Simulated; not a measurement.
`S[CH]1[CH2][GeH2]1` + H₂ → `[CH2]1[CH2][GeH2]1` + H₂S  (hydrogenolysis of a C–S bond)

Gas-phase electronic energies from the program, PBE0-D4/def2-TZVP geometries. CCSD(T)/CBS is the MP2 limit (def2-TZVPP, def2-QZVPP) plus CCSD(T) − MP2 in def2-TZVPP, frozen cores. This one scheme is used for every species. Functionals use def2-TZVPP. For Ge outer-core shells are correlated without core-valence functions, which leaves a few kJ/mol of doubt a bond. Scalar relativity is left out up to krypton. Each species was taken in one conformer, which may not be the lowest.

```
          level  ΔE (kJ/mol)
         PBE-D4        -60.1
        ωB97X-V        -68.0
            PBE        -67.2
           PBE0        -72.0
  HF/def2-TZVPP        -92.1
 MP2/def2-TZVPP        -60.3
CCSD/def2-TZVPP        -75.7
  HF/def2-QZVPP        -91.9
```

(1) What does CCSD(T)/CBS give? (Best estimate.)

Largest T1 diagnostic among the species: 0.011.

Answers

(1) Computed: -64.9 kJ/mol. The listed levels differ from it by 4.8, -3.1, -2.3, -7.1, -27.2, 4.6, -10.8, -27.0 kJ/mol.

In def2-TZVPP, CCSD(T) changes the Hartree–Fock value by +22.7 kJ/mol (the triples alone add +6.2 kJ/mol) and MP2 changes it by +31.8 kJ/mol. The D4 term adds +11.6 kJ/mol with B3LYP and +6.1 kJ/mol with PBE0; it sums over pairs of atoms, weighted by their polarisabilities, and B3LYP, whose exchange is more repulsive, gets the larger term.

B3LYP here is the variant with VWN-RPA as its local correlation; programs differ in this.

CCSD(T)/CBS has its own doubt, a few kJ/mol and more with outer-core shells, so smaller differences from it don't rank the levels.

Wall times of runs on species here (2 to 10 atoms): PBE-D4/def2-TZVPP single point (4 runs), 0.1 to 3 s each on 2 to 4 threads; PBE0-D4/def2-TZVP vibrational analysis (3 runs), 0.15 s to 2.1 min each on 2 threads; PBE0-D4/def2-TZVP relaxation (4 runs), 0.15 to 28 s each on 2 to 4 threads; CCSD(T)/def2-TZVPP single point (4 runs), 0.1 s to 2.5 min each on 2 to 4 threads. The processor was Arm Neoverse V1 (where recorded). Some hosts were shared, and the program was a development build.
